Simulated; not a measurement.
Ce4+, 54 electrons, occupied as [Kr] 4d9.5 5s2 5p6 4f0.5 (fractional occupations, a model configuration). All-electron calculation, scalar-relativistic Kohn-Sham, exchange-only LDA, spin-polarised, spherical densities, point nucleus; open shells are filled with parallel spins first (spin-orbit coupling, left out, can overturn this in heavy ions). Program: a radial shooting solver on a logarithmic mesh with Libxc functionals.

Local quantities along the radius. ELF = 1/(1 + alpha^2) is the electron localisation function; alpha = (tau - tau_W)/tau_unif compares the Pauli kinetic energy density with that of the uniform gas (summed over spins); -r V(r) is the screened charge that the Kohn-Sham potential of spin up presents (atomic units). tau is taken from the large components.

| r (bohr) | ELF | alpha | -r V(r) |
|---|---|---|---|
| 0.001322 | 0.999 | 0.02423 | 57.59 |
| 0.001763 | 0.999 | 0.02526 | 57.45 |
| 0.002352 | 0.999 | 0.02726 | 57.27 |
| 0.003112 | 0.999 | 0.03058 | 57.03 |
| 0.00415 | 0.999 | 0.03622 | 56.70 |
| 0.005535 | 0.998 | 0.04581 | 56.27 |
| 0.007324 | 0.996 | 0.06228 | 55.72 |
| 0.009768 | 0.991 | 0.09456 | 54.99 |
| 0.01292 | 0.975 | 0.1600 | 54.08 |
| 0.01724 | 0.910 | 0.3144 | 52.90 |
| 0.02299 | 0.687 | 0.6749 | 51.43 |
| 0.03042 | 0.390 | 1.251 | 49.67 |
| 0.04057 | 0.344 | 1.380 | 47.47 |
| 0.05368 | 0.566 | 0.8759 | 44.92 |
| 0.0716 | 0.743 | 0.5888 | 41.84 |
| 0.0955 | 0.647 | 0.7383 | 38.32 |
| 0.1264 | 0.359 | 1.335 | 34.53 |
| 0.1685 | 0.455 | 1.095 | 30.33 |
| 0.2248 | 0.738 | 0.5966 | 26.02 |
| 0.2974 | 0.648 | 0.7369 | 21.94 |
| 0.3967 | 0.204 | 1.975 | 17.98 |
| 0.5249 | 0.571 | 0.8673 | 14.41 |
| 0.7 | 0.740 | 0.5933 | 11.15 |
| 0.9337 | 0.376 | 1.287 | 8.582 |
| 1.235 | 0.366 | 1.317 | 6.803 |
| 1.648 | 0.785 | 0.5226 | 5.610 |
| 2.198 | 0.743 | 0.5876 | 4.896 |
| 2.908 | 0.281 | 1.601 | 4.474 |
| 3.878 | 0.011 | 9.593 | 4.192 |
| 5.131 | 0.000 | 131.5 | 4.053 |

On this mesh the ELF has minima near r = 0.035, 0.15, 0.40, 1.1 bohr, which separate the shells, and maxima near 0.072 (0.74), 0.26 (0.75), 0.61 (0.74), 1.9 (0.81).

The run behind this needed 0.35 s on one thread (processor not recorded).
